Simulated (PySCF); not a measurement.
A homologous series of growing length: n-germane amino/formyl. All species are isolated molecules in the gas phase. One relaxed conformer stands for each flexible species; it need not be the lowest. Strings in code marks are SMILES.

Level of theory: PBE0-D4/def2-TZVP // PBE0-D4/def2-SVP (PySCF 2.14.0). Excitations are Tamm–Dancoff values on a coarser integration grid. The basis has no diffuse functions, so Rydberg states are missing or too high.

| n | species | T1 excitation (TDA) (eV) |
|---|---|---|
| 2 | `[NH2][GeH2][GeH2][CH]=O` | 2.60 |
| 3 | `O=[CH][GeH2][GeH2][GeH2][NH2]` | 2.61 |
| 4 | `[NH2][GeH2][GeH2][GeH2][GeH2][CH]=O` | 2.58 |
| 5 | `[GeH2]([NH2])[GeH2][GeH2][GeH2][GeH2][CH]=O` | 2.58 |
| 6 | `[NH2][GeH2][GeH2][GeH2][GeH2][GeH2][GeH2][CH]=O` | 2.58 |

Fit the T1 excitation (TDA) to a + b/n by least squares and give the limit of the infinite chain.

a = 2.57 eV and b = 0.08 eV, with a largest residual of 0.02 eV. The excitation hardly depends on chain length: it is already flat at 2.58 eV from n = 4 on, and the whole spread is about as small as the largest residual. The slope b therefore carries little meaning, and the 1/n form isn't borne out by these values.
